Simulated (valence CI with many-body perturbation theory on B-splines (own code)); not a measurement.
**Db⁶⁶⁺: fill in the table**

Calculated by relativistic CI+MBPT: three valence electrons over a frozen Dirac-Fock core [Kr], radial functions for each j: 7 s, 7 p, 8 d, 6 f, 4 g, 1 h, with the one-electron correlation potential Σ1 (screened to all orders), the two-electron term Σ2, the three-electron term Σ3, Breit, model QED; selected single and double excitations, second order for the rest, scaled by the run's own slope (own B-spline code, finite nucleus).

No measured spectrum was set against this ion. As an estimate, large intervals hold to a few tenths of a per cent, small ones and those within an open d or f shell to about a per cent. Excitations out of the core, of the other parity, are not computed and may begin above about 226 eV (a cautious bound); beyond it only levels of the ground parity were kept, without lifetimes.

| Level | E (cm⁻¹) |
| --- | --- |
| (4d3/2^3) J=3/2 | 0 |
| (4d3/2^2 4d5/2) J=5/2 [a] | ? |
| (4d3/2^2 4d5/2) J=3/2 | 916080 |
| (4d3/2^2 4d5/2) J=9/2 | 941730 |
| (4d3/2^2 4d5/2) J=7/2 | 945400 |
| (4d3/2^2 4d5/2) J=1/2 | 945600 |
| (4d3/2^2 4d5/2) J=5/2 [b] | 1072100 |
| (4d3/2 4d5/2^2) J=7/2 [a] | ? |
| (4d3/2 4d5/2^2) J=9/2 | 1850600 |
| (4d3/2 4d5/2^2) J=3/2 [a] | ? |
| (4d3/2 4d5/2^2) J=5/2 [a] | 1888400 |
| (4d3/2 4d5/2^2) J=1/2 | ? |
| (4d3/2 4d5/2^2) J=11/2 | 1898600 |
| (4d3/2 4d5/2^2) J=7/2 [b] | 1941200 |
| (4d3/2 4d5/2^2) J=5/2 [b] | 1945000 |
| (4d3/2 4d5/2^2) J=3/2 [b] | ? |
| (4d5/2^3) J=9/2 | ? |
| (4d5/2^3) J=3/2 | 2850800 |
| (4d5/2^3) J=5/2 | 2901200 |

Levels are named by their leading jj configuration (3d3/2^4 stands for four electrons in 3d with j = 3/2), which in mixed levels can hold well under half, so a name can repeat and another be missing. Letters in brackets count levels of one name in rising energy.

Problem. The levels stand in rising order. What does the calculation give for the missing energies?

Solution. (4d3/2^2 4d5/2) J=5/2 [a] 888740; (4d3/2 4d5/2^2) J=7/2 [a] 1821700; (4d3/2 4d5/2^2) J=3/2 [a] 1872000; (4d3/2 4d5/2^2) J=1/2 1888400; (4d3/2 4d5/2^2) J=3/2 [b] 2049800; (4d5/2^3) J=9/2 2784500.

Cost: the calculation behind this needed 28 s of wall time on one thread of Intel Xeon at 2.3 GHz. The host was shared with other jobs, which can slow a run.
